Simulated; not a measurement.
Results of a calculation; reference values are marked as such.
Species: Bk III. Configuration: [Rn] 5f9. Code: a radial shooting solver on a logarithmic mesh with Libxc functionals. Model: scalar-relativistic Kohn-Sham, r2SCAN, spin-polarised, spherical densities, finite nucleus; open shells are filled with parallel spins first (spin-orbit coupling, left out, can overturn this in heavy ions); meta-GGA in the generalised Kohn-Sham scheme; Fermi nuclear charge, rms radius 5.82 fm (estimated from 0.836 A^(1/3) + 0.57 fm).

Radial electron density D(r) = 4 pi r^2 rho(r):

```
   r/bohr * D(r) (the largest magnitude, 192, reaches the edge; | marks zero)
0.0005156 |   *
0.0006933 |    *
0.0009247 |       *
 0.001243 |          *
 0.001671 |              *
 0.002247 |                    *
 0.002997 |                          *
  0.00403 |                                *
 0.005418 |                                     *
 0.007284 |                                        *
 0.009715 |                                       *
  0.01306 |                                    *
  0.01756 |                                   *
  0.02342 |                                         *
  0.03149 |                                                   *
  0.04234 |                                                      *
  0.05692 |                                              *
  0.07592 |                                            *
   0.1021 |                                                    *
   0.1372 |                                               *
   0.1845 |                                 *
   0.2461 |                                      *
   0.3309 |                                *
   0.4448 |                *
    0.598 |            *
   0.7977 |          *
    1.072 |     *
    1.442 |   *
    1.923 | *
    2.586 *
    3.476 *
    4.674 *
```

D(r) has 4 maxima, at r = 0.00770, 0.0391, 0.111, 0.269 bohr, and minima at 0.0158, 0.0690, 0.192 bohr, inside which lie 1.82, 10.74, 30.11 electrons.

The run behind this took 0.34 s of wall time on one thread (processor not recorded).
